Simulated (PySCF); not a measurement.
Several orderings of computed values.

Each SMILES stands for a single optimised conformer of the isolated species, non-relativistic unless stated. Electronic properties by PySCF.

Dipoles, sizes and rotational constants follow the conformer. The torsions of the flexible species, by atom-mapped SMILES:
- `[CH3:1][CH:2]([CH3:3])[c:4]1[s:5][n:6][n:7][c:8]1[C:9]([F:10])([F:11])[F:12]`: C1–C2–C4–S5 61°, N7–C8–C9–F10 121°
- `[CH3:1][CH2:2][CH2:3][SiH:4]1[CH:5]=[CH:6][CH:7]=[CH:8]1`: C1–C2–C3–Si4 179°, C2–C3–Si4–C5 -70°
- `[cH:1]1[cH:2][s:3][c:4](-[c:5]2[cH:6][cH:7][cH:8][s:9]2)[cH:10]1`: S3–C4–C5–C6 0°
- `[CH3:1][CH2:2]/[C:3]([C:4]#[N:5])=[C:6](/[CH2:7][F:8])[C@@H:9]([F:10])[C:11]#[N:12]`: C1–C2–C3–C4 68°, C3–C6–C7–F8 144°, C3–C6–C9–F10 -52°
- `[SH:1][c:2]1[cH:3][cH:4][c:5]2[cH:6][cH:7][s:8][c:9]2[cH:10]1`: H–S1–C2–C3 180°
- `[F:1][CH:2]([F:3])[SiH2:4][C@@H:5]([SiH3:6])[SiH2:7][PH2:8]`: F1–C2–Si4–C5 -72°, C2–Si4–C5–Si6 45°, Si4–C5–Si7–P8 43°, H–P8–Si7–C5 160°, H–P8–Si7–C5 67°
- `[CH3:1][c:2]1[cH:3][cH:4][c:5]([SH:6])[cH:7][c:8]1[CH3:9]`: H–S6–C5–C4 0°
- `[CH3:1][CH2:2][CH2:3]/[CH:4]=[CH:5]/[C:6]#[C:7][SiH3:8]`: C1–C2–C3–C4 179°, C2–C3–C4–C5 118°
- `[CH:1]#[C:2][c:3]1[c:4]([S-:5])[cH:6][cH:7][cH:8][c:9]1[CH2:10][CH3:11]`: C8–C9–C10–C11 96°

The conformers of `C=C1[Si@@H](O)[C@@H]([SiH3])C[S@]1=O` aren't listed.

**Question.** Rank by dipole moment, lowest first (PBE0/pcSseg-1 at GFN2-xTB geometries).
A. `CP(C)C`
B. `CC/C(C#N)=C(/CF)[C@@H](F)C#N`
C. `CCC[SiH]1C=CC=C1`
D. `CC(C)c1snnc1C(F)(F)F`
E. `Sc1ccc2ccsc2c1`
F. `c1csc(-c2cccs2)c1`

**Answer.** F (0.00 D), C (0.68 D), B (0.86 D), E (1.05 D), A (1.25 D), D (4.71 D).

**Question.** Rank by smallest rotational constant, highest first (GFN2-xTB).
A. `CCC/C=C/C#C[SiH3]`
B. `Cc1ccc(S)cc1C`
C. `FC(F)[SiH2][C@@H]([SiH3])[SiH2]P`
D. `C#CC1=C([S-])C=CC=C1CC`
E. `Sc1ccc2ccsc2c1`

**Answer.** B (0.686 GHz), D (0.562 GHz), E (0.504 GHz), C (0.439 GHz), A (0.387 GHz).

**Question.** Rank by HOMO energy, lowest first (PBE0/pcSseg-1 at GFN2-xTB geometries).
A. `c1(ccc(S)cc1C)C`
B. `[C@@H]1([SiH3])[Si@H](O)C(=C)[S@](=O)C1`
C. `CC(c1snnc1C(F)(F)F)C`
D. `CP(C)C`
E. `C(#C/C=C/CCC)[SiH3]`
F. `CC/C(C#N)=C(/CF)[C@@H](F)C#N`

**Answer.** F (-8.51 eV), C (-7.86 eV), B (-7.04 eV), E (-6.80 eV), D (-6.48 eV), A (-6.11 eV).

**Question.** Rank by HOMO–LUMO gap, lowest first (PBE0/pcSseg-1 at GFN2-xTB geometries).
A. `c1csc(-c2cccs2)c1`
B. `C=C1[Si@@H](O)[C@@H]([SiH3])C[S@]1=O`
C. `CC1=C(C)C=C(S)C=C1`
D. `CCC/C=C/C#C[SiH3]`
E. `CP(C)C`
F. `Sc1ccc2ccsc2c1`

**Answer.** A (4.54 eV), F (5.18 eV), B (5.61 eV), D (5.86 eV), C (5.96 eV), E (7.88 eV).

Run times: 11 timed runs behind this (PBE0/pcSseg-1 NMR shielding; inputs of 13 to 20 atoms) took 11 s to 2.1 min of wall time each (median 59 s), on one thread of various Arm Neoverse and Intel Xeon processors (where recorded). Some hosts were shared with other jobs, which can slow a run.
